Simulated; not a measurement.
Question: All-electron calculation, scalar-relativistic Kohn-Sham, LB94 model potential, spin-polarised, spherical densities, finite nucleus; open shells are filled with parallel spins first (spin-orbit coupling, left out, can overturn this in heavy ions); Fermi nuclear charge, rms radius of each element as measured or else 0.836 A^(1/3) + 0.57 fm. Program: a radial shooting solver on a logarithmic mesh with Libxc functionals. Response by self-consistent Sternheimer equations with the Hartree and adiabatic LDA kernel, the relativistic mass of each level held fixed and spin-orbit coupling left out. For heavy and open-shell atoms this level of theory can miss by tens of per cent. Rank Rh, P2+, Cm, Ca+, Nb+, W, Ni, La, Np (NIST ground configurations) by static dipole polarisability, largest first.

Answer: La 151.0, Np 108.1, Cm 93.92, Ca+ 58.19, W 54.81, Rh 39.89, Ni 34.96, Nb+ 23.16, P2+ 8.864 bohr^3.

Timing: 9 timed runs behind this took 0.34 to 3.5 s of wall time each (median 1.3 s), on one thread (processor not recorded).
